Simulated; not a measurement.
Program: an electronic-structure code.

The input (input.yaml):

```yaml
crystal:
  periodic: [false, false, false]
  atoms:
    - { symbol: O, position_ang: [-0.318806, 1.888776, -0.289479] }
    - { symbol: Se, position_ang: [0.983592, 0.749816, -0.708093] }
    - { symbol: O, position_ang: [0.912573, -0.377039, 0.715705] }
    - { symbol: S, position_ang: [-0.427185, -1.3851, 0.85794] }
    - { symbol: H, position_ang: [-1.146155, 1.508058, -0.616815] }
    - { symbol: H, position_ang: [-0.004018, -2.384499, 0.040732] }
basis:
  gaussian: { orbitals: def2-SVP }
hamiltonian:
  xc: pbe0
  dispersion: d4
neb:
  order_check: false
  images: 6
  f_tol: 0.03
  max_iterations: 8
  climbing: false
  final_atoms:
    - { symbol: O, position_ang: [-0.70840309, 1.62389698, -0.76185745] }
    - { symbol: Se, position_ang: [0.78550577, 0.65270244, -0.78373509] }
    - { symbol: O, position_ang: [0.55800485, -0.34904654, 0.70951031] }
    - { symbol: S, position_ang: [-0.49175487, -1.67197074, 0.65890052] }
    - { symbol: H, position_ang: [-0.57270053, 2.35239687, -0.13987908] }
  initial_path: idpp
```

Run as:

```bash
$ dft run input.yaml --threads 1 --pin off --max-ram 2048MiB --backend cpu --events-out ev --progress --plain --runs-dir out
```

Task: Does this input run?

Result: The input was rejected before any iteration.

```
Error: invalid value for `neb.final_atoms`: lists 5 atoms but crystal.atoms has 6 — the final endpoint must contain the same atoms in the same order
```

Time and hardware: the PBE0-D4/def2-SVP path search behind this (6 atoms in its input) lasted 0.08 s of wall time on one thread of Intel Xeon at 2.5 GHz (Skylake/Cascade Lake). The host was shared, and the program was a development build.
